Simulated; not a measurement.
Start from `O=C=[N][InH2]` and change one atom or group to get `O=C=N[SiH2]O`.

PBE0-D4/def2-TZVP geometries, multiplicity 1. Each molecule was computed in one conformer, which needn't be the lowest.

Elements past krypton have def2 core potentials.

```
                               property  `O=C=[N][InH2]`
    LUMO energy (B3LYP/def2-TZVPP) / eV            -2.40
  LUMO energy (ωB97M-V/def2-TZVPP) / eV            -0.60
      LUMO energy (PBE/def2-TZVPP) / eV            -2.81
HOMO–LUMO gap (ωB97M-V/def2-TZVPP) / eV             9.59
      HOMO energy (PBE/def2-TZVPP) / eV            -6.67
     HOMO energy (PBE0/def2-TZVPP) / eV            -7.99
```

**Question.** What does the change do to each property? (An estimate is asked.)

**Answer.** Computed: 
| property | `O=C=N[SiH2]O` | shift |
| --- | --- | --- |
| LUMO energy (B3LYP/def2-TZVPP) / eV | -0.41 | 1.99 |
| LUMO energy (ωB97M-V/def2-TZVPP) / eV | 1.58 | 2.18 |
| LUMO energy (PBE/def2-TZVPP) / eV | -1.04 | 1.77 |
| HOMO–LUMO gap (ωB97M-V/def2-TZVPP) / eV | 12.48 | 2.89 |
| HOMO energy (PBE/def2-TZVPP) / eV | -7.30 | -0.63 |
| HOMO energy (PBE0/def2-TZVPP) / eV | -8.68 | -0.69 |

With PBE0 the HOMO falls by 0.69 eV and the LUMO rises by 1.97 eV, so the gap widens by about 2.66 eV. PBE moves the HOMO by -0.63 eV and ωB97M-V by -0.71 eV. The zero-point energy changes by 53.9 kJ/mol with +6 modes.

B3LYP here is the variant with VWN-RPA as its local correlation; programs differ in this.

Positive LUMOs are unbound, so they and the gaps depend on the basis.

Wall-clock times of runs on species here (6 to 8 atoms): PBE0-D4/def2-TZVPP single point (2 runs), 0.8 to 3.5 s each; B97M-V/def2-TZVPP single point (2 runs), 1.7 to 8.5 s each; PBE0-D4/def2-TZVP relaxation (2 runs), 21 to 73 s each; PBE0-D4/def2-TZVP vibrational analysis (2 runs), 26 s to 2.4 min each. They ran on 2 to 4 threads of Intel Xeon 6975P-C or Intel Xeon Platinum 8259CL. The hosts were shared, so the times are rough. The program was a development build.
